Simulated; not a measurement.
Reaction (ligand exchange at a B–O bond): `BOC[SiH2]Br` + `CN[SiH2]F` → `BN(C)[SiH2]F` + `OC[SiH2]Br`

Isolated molecules relaxed with PBE0-D4/def2-TZVP; ΔE leaves out vibrations. CBS: MP2 limit from def2 TZ/QZ plus the TZ coupled-cluster correction, frozen cores. DFT in def2-TZVPP. For Br outer-core shells are correlated without core-valence functions, which leaves a few kJ/mol of doubt a bond. Scalar relativity is left out up to krypton. One conformer a species, not always the lowest.

```json
{"level": "r2SCAN", "ΔE (kJ/mol)": "10.9"}
{"level": "PBE0", "ΔE (kJ/mol)": "9.7"}
{"level": "CCSD(T)/def2-TZVPP", "ΔE (kJ/mol)": "10.6"}
{"level": "MP2/def2-QZVPP", "ΔE (kJ/mol)": "9.5"}
```

(1) What does CCSD(T)/CBS give? (Estimate.)

Largest T1 diagnostic among the species: 0.012.

Results:

(1) Computed: +10.4 kJ/mol. The listed levels differ from it by 0.5, -0.7, 0.2, -0.9 kJ/mol.

In def2-TZVPP, CCSD(T) changes the Hartree–Fock value by −12.2 kJ/mol (the triples alone add −1.8 kJ/mol) and MP2 changes it by −13.4 kJ/mol.

CCSD(T)/CBS has its own doubt, a few kJ/mol and more with outer-core shells, so smaller differences from it don't rank the levels.

Wall times of runs on species here (9 to 12 atoms): PBE0-D4/def2-TZVPP single point (4 runs), 1.4 to 3.2 s each; PBE0-D4/def2-TZVP vibrational analysis (2 runs), 97 s to 3.2 min each. They ran on 2 to 4 threads of various AMD EPYC and Arm Neoverse processors (where recorded). Some hosts were shared with other jobs. The program was a development build.
